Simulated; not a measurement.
Fractional charge and spin in the 6s shell of neptunium: the spin-up occupation runs from 0 to 1 and the spin-down occupation from 0 to 1; the fullest corner is Np2+, [Xe] 4f14 5d10 5f(up 2.5, down 2.5) 6p6 6s(up 1, down 1). All-electron calculation, scalar-relativistic Kohn-Sham, PBE, spin-polarised, spherical densities, finite nucleus; Fermi nuclear charge, rms radius of each element as measured or else 0.836 A^(1/3) + 0.57 fm. Program: a radial shooting solver on a logarithmic mesh with Libxc functionals. Energy (eV) minus the two flat planes that join the four corners (they meet along the diagonal where the two added fractions sum to one electron); zero is where a piecewise linear energy would lie.

\begin{tabular}{lrrrrr}
down \ up & 0 & 0.25 & 0.5 & 0.75 & 1 \\ \hline
0 & 0.000 & -1.233 & -1.637 & -1.222 & 0.000 \\
0.25 & -1.233 & -1.584 & -1.118 & 0.154 & -1.150 \\
0.5 & -1.637 & -1.118 & 0.206 & -1.048 & -1.523 \\
0.75 & -1.222 & 0.154 & -1.048 & -1.472 & -1.133 \\
1 & 0.000 & -1.150 & -1.523 & -1.133 & 0.000 \\
\end{tabular}

Corners above the fullest one (they belong to Np3+ and the next ion): (up 1, down 0) 66.117 eV, (up 0, down 1) 66.117 eV, (up 0, down 0) 145.72 eV. With half an added electron in each spin the energy lies 0.206 eV from the planes, and with half an added electron in spin up alone -1.637 eV. The planes are only a guide here: the flat-plane condition holds for ground states with one frontier orbital, while this shell lies below other occupied shells, so the corners above the fullest one are inner-hole states and not the ground states of those ions.

Time and hardware: 15 timed runs behind this needed 0.34 to 0.37 s of wall time each (median 0.35 s), on one thread (processor not recorded).
